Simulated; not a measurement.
The numbers below are computed, except where a source is named.
All-electron atom: Ba XXXIV in [Ar] 3d5 (the NIST ground configuration).

Level of theory: non-relativistic Kohn-Sham, OLYP, spin-unpolarised, spherical densities, point nucleus; relativity is left out, which matters for an element this heavy (a radial shooting solver on a logarithmic mesh with Libxc functionals).

Energy parts (hartree):
part                       energy
total                  -7147.6856
kinetic                 7146.5366
electron-nucleus      -15565.2853
Hartree                 1412.6381
exchange-correlation    -141.5750

Orbitals (lengths in bohr, moments of r in powers of bohr; <r^-3> diverges for s and p1/2; r(90%) holds 90 % of the orbital's charge):
orbital	occ.	eigenvalue (hartree)	<r^4>	<r^-3>	r(90%)	<1/r>
1s	2	-1362.571	2.447e-06	-	0.0482	55.46
2s	2	-255.2497	0.0004138	-	0.177	12.86
2p	6	-244.3793	0.0002664	5896	0.159	12.85
3s	2	-89.55954	0.01334	-	0.420	5.027
3p	6	-85.14315	0.01201	1302	0.411	4.971
3d	5	-77.49813	0.008161	221.7	0.375	4.863
4s	0	-45.04017	0.1821	-	0.803	2.515
4p	0	-43.17421	0.1828	428.5	0.806	2.476

The highest occupied level is 3d at -2108.8 eV. Summed over all electrons, <r^2> = 1.173 bohr^2, which gives a Langevin (diamagnetic) susceptibility term of -0.929 x 10^-6 cm^3/mol. The density falls to 0.001 e/bohr^3 at r = 0.85 bohr. Virial ratio -V/T = 2.00016. The electron density at the nucleus is 1.241e+05 e/bohr^3.

Time and hardware: the run behind this took 0.06 s (wall time) on one thread (processor not recorded).
